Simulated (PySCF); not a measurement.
Positional isomers: benzothiophene methyl+silyl. All species are isolated molecules in the gas phase. Strings in code marks are SMILES.

The four lowest singlet excitations (Tamm–Dancoff). Computed with B3LYP-D3(BJ)/def2-TZVP // B3LYP-D3(BJ)/def2-SVP in PySCF 2.14.0. B3LYP has the VWN-RPA correlation part, as in Gaussian. Excitations are Tamm–Dancoff values on a coarser integration grid. The basis has no diffuse functions, so Rydberg states are missing or too high.

```
state  energy (eV)  wavelength (nm)  oscillator strength
-----  -----------  ---------------  -------------------
S1            4.50              275                0.095
S2            4.68              265                0.068
S3            5.36              232                0.000
S4            5.55              224                0.180
```

Say which member gives these states.
A) `Cc1cc2cc([SiH3])ccc2s1`
B) `Cc1cc([SiH3])c2sccc2c1`
C) `Cc1cc2ccc([SiH3])cc2s1`
D) `Cc1ccc([SiH3])c2ccsc12`

D, `Cc1ccc([SiH3])c2ccsc12`
